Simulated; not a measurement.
Results of a calculation; reference values are marked as such.
Species: neutral technetium. Configuration: [Kr] 4d5 5s1.75 5p0.25 (fractional occupations, a model configuration). Code: a radial shooting solver on a logarithmic mesh with Libxc functionals. Model: scalar-relativistic Kohn-Sham, PBE, spin-unpolarised, spherical densities, point nucleus.

X-ray form factor f0, the Fourier transform of the density (f0(0) = 43):

sin(theta)/lambda (1/angstrom)  f0 (electrons)
0.05                                    41.942
0.1                                     39.480
0.15                                    36.642
0.2                                     33.906
0.25                                    31.389
0.3                                     29.107
0.4                                     25.260
0.5                                     22.301
0.6                                     20.012
0.8                                     16.458
1                                       13.455
1.25                                    10.351
1.5                                      8.162
2                                        5.944

The run behind this took 0.14 s (wall time) on one thread (processor not recorded).
